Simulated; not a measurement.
Reactions of C₄H₁₀O, SMILES `COC(C)C`.

Isolated molecules relaxed with PBE0-D4/def2-TZVP; ΔE leaves out vibrations. CCSD(T)/CBS adds triple-zeta CCSD(T) − MP2 to the extrapolated MP2 energy (def2 sets, frozen cores). This one scheme is used for every species. Functionals use def2-TZVPP. Elements past krypton have def2 core potentials. For Ge, Mg, Sn outer-core shells are correlated without core-valence functions, which leaves a few kJ/mol of doubt a bond. Scalar relativity is left out up to krypton. Each species was taken in one conformer, which may not be the lowest.

```tsv
reaction	CCSD(T)/CBS(def2) (eV)
`COC(C)C` + `[OH][MgH]` → `CC(C)[O][MgH]` + CH₃OH	0.13
`COC(C)C` + H₂S → `COC(C)S` + CH₄	-0.05
`COC(C)C` + H₂ → `CCOC` + CH₄	?
`COC(C)C` + `C[O][SnH]([SH])[Cl]` → `C[O][SnH]([Cl])[S]C` + `CCOC`	?
`COC(C)C` + `[OH][Sn][F]` → `CC(C)[O][Sn][F]` + CH₃OH	0.02
`COC(C)C` + `[NH2][Ge][SH]` → `C[S][Ge][NH2]` + `CCOC`	0.27
```

Q: Fill in the missing values. (An estimate is asked.)

A: The calculation gave: `COC(C)C` + H₂ → `CCOC` + CH₄: -0.58 eV; `COC(C)C` + `C[O][SnH]([SH])[Cl]` → `C[O][SnH]([Cl])[S]C` + `CCOC`: +0.26 eV.

Largest T1 diagnostic: 0.018, for `[OH][Sn][F]`.

Wall times of runs on species here: PBE0-D4/def2-TZVP vibrational analysis (12 runs), 0.15 s to 5.2 min each. They ran on 2 to 4 threads of Arm Neoverse V1 or Arm Neoverse V2 (where recorded). Some shared hosts; development build.
